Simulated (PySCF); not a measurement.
C2Cl3, SMILES ClC(Cl)=[C]Cl (connectivity only; charge and spin as stated), charge +1, multiplicity 1. Atoms are numbered in the order given.

```xyz
5

Cl     0.0000     0.0000    -2.4175
C      0.0000     0.0000    -0.8461
C      0.0000     0.0000     0.4661
Cl     0.0000    -1.4994     1.2758
Cl     0.0000     1.4994     1.2758
```
Charge +1, spin multiplicity 1.

The structure is a stationary point at B3LYP-D3(BJ)/def2-SVP. The spin state was assumed, not searched. The isomer is the one that the SMILES or the coordinates give; other isomers of the formula were not compared.

Calculation: CAM-B3LYP/def2-TZVP run with PySCF.

Atomic charges (e):

```tsv
atom	Mulliken	Löwdin	IAO	meta-Löwdin
Cl1	0.38	0.90	0.52	(withheld)
C2	0.21	-0.31	0.11	(withheld)
C3	0.09	-0.80	-0.03	(withheld)
Cl4	0.16	0.61	0.20	(withheld)
Cl5	0.16	0.61	0.20	(withheld)
```

Question: Fill in the missing entries. (An estimate is asked for; the answer gives what the named calculation found.)

Answer: 
- Cl1, meta-Löwdin: 0.49
- C2, meta-Löwdin: 0.14
- C3, meta-Löwdin: 0.01
- Cl4, meta-Löwdin: 0.18
- Cl5, meta-Löwdin: 0.18

Computed Mayer and Wiberg (Löwdin basis) orders of the bonds:
| bond | Mayer | Wiberg |
|---|---|---|
| Cl1–C2 | 1.71 | 2.42 |
| C2–C3 | 1.70 | 2.06 |
| C3–Cl4 | 1.22 | 1.81 |
| C3–Cl5 | 1.22 | 1.81 |
